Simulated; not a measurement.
Reactions of C$_{3}$H$_{8}$FGaO (`CC(C)[O][GaH][F]`).

Isolated molecules relaxed with PBE0-D4/def2-TZVP; ΔE leaves out vibrations. CCSD(T)/CBS is the MP2 limit (def2-TZVPP, def2-QZVPP) plus CCSD(T) − MP2 in def2-TZVPP, frozen cores. This one scheme is used for every species, atoms too. Open shells (•) are unrestricted, without spin–orbit coupling. Spin–orbit coupling would lower the free atoms: a little for C, F, O; clearly for Ga. def2 core potentials past Kr. Bonds to Ga, I, Ti are less sure, by a few kJ/mol each and by 10 to 20 or more in all where they break to atoms, as the def2 sets lack core-valence functions. Scalar relativity is left out up to krypton. One conformer a species, not always the lowest.

```csv
reaction,CCSD/CBS(def2) (kcal/mol)
`CC(C)[O][GaH][F]` + `[F][Ti]([F])([Cl])[I]` → `CC(C)[O][GaH][Cl]` + `[F][Ti]([F])([F])[I]`,-11.7
`CC(C)[O][GaH][F]` → 3 C• + F• + Ga• + 8 H• + O•,1244.9
`CC(C)[O][GaH][F]` + HCl → `CC(C)[O][GaH][Cl]` + H–F,-7.8
`CC(C)[O][GaH][F]` → `[F][GaH2]` + `CC(C)=O`,32.9
`CC(C)[O][GaH][F]` + `CCCl` → `CC(C)C(C)Cl` + `[OH][GaH][F]`,-9.1
`CC(C)[O][GaH][F]` → `[F][GaH]`• + `CC(C)[O]`•,100.5
`CC(C)[O][GaH][F]` + `CCS` → `CCSC(C)C` + `[OH][GaH][F]`,-5.9
`CC(C)[O][GaH][F]` → `[OH][GaH][F]` + `C=CC`,16.7
`CC(C)[O][GaH][F]` + H₂O → `CC(C)[O][GaH][OH]` + H–F,7.6
```

(1) Give the CCSD(T)/CBS values in the same order. (Best estimate.)

Largest T1 diagnostic: 0.023, for `[F][Ti]([F])([Cl])[I]`.

Results:

(1) Computed: -10.2, 1262.6, -7.9, 33.6, -9.6, 103.4, -6.3, 17.3, 7.4 kcal/mol.

Wall times of runs on species here (2 to 11 atoms): CCSD(T)/def2-QZVPP single point (5 runs), 0.75 to 73 s each on 2 threads, plus one NVIDIA H100 GPU for one of the runs; PBE0-D4/def2-TZVP vibrational analysis (13 runs), 0.8 s to 2.3 min each on 2 to 4 threads. They ran on various Arm Neoverse and Intel Xeon processors (where recorded). Some hosts and some GPUs were shared with other jobs. The program was a development build.
